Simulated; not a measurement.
Program: an electronic-structure code. Geometries: PBE0-D4/def2-TZVP. ΔE: electronic, gas phase. CCSD(T)/CBS is the MP2 limit (def2-TZVPP, def2-QZVPP) plus CCSD(T) − MP2 in def2-TZVPP, frozen cores. def2 core potentials past Kr. For Sn outer-core shells are correlated without core-valence functions, which leaves a few kJ/mol of doubt a bond. Each species was taken in one conformer, which may not be the lowest.

Reaction (stannylene formation by 1,1-elimination): `C[O][Sn]([CH3])([F])[S]C` → dimethyl ether + `C[S][Sn][F]`

| species | HF/def2-TZVPP energy (Eh) |
| --- | --- |
| `C[O][Sn]([CH3])([F])[S]C` | -904.23163 |
| `COC` | -154.13249 |
| `C[S][Sn][F]` | -750.08319 |

(1) Work out ΔE.

(2) What do rigid-rotor, harmonic-oscillator terms from PBE0-D4/def2-TZVP frequencies (298.15 K, 1 bar) make of the CCSD(T)/CBS value? (An estimate is asked.)

Largest T1 diagnostic among the species: 0.016.

## Answers

(1) ΔE = (-154.13249) + (-750.08319) − (-904.23163) = 0.01595 Eh = +0.43 eV. CCSD(T)/CBS gives +0.79 eV.

(2) Computed: ΔZPE = +0.05 eV, ΔH = +0.81 eV, ΔS = 120 J/(mol·K), ΔG = +0.44 eV. Modes under 50 cm⁻¹ make the entropy rough.

In def2-TZVPP, CCSD(T) changes the Hartree–Fock value by +0.31 eV (the triples alone add +0.05 eV) and MP2 changes it by +0.36 eV. From BLYP to BHLYP (50 % exact exchange), in def2-TZVPP and without D4, ΔE moves by +0.37 eV.

Wall-clock times of runs on species here: PBE0-D4/def2-TZVP vibrational analysis (3 runs), 36 s to 4.2 min each. They ran on 2 to 4 threads of Arm Neoverse V1 (where recorded), plus one NVIDIA H100 GPU for one of the runs. Some shared hosts and GPUs; development build.
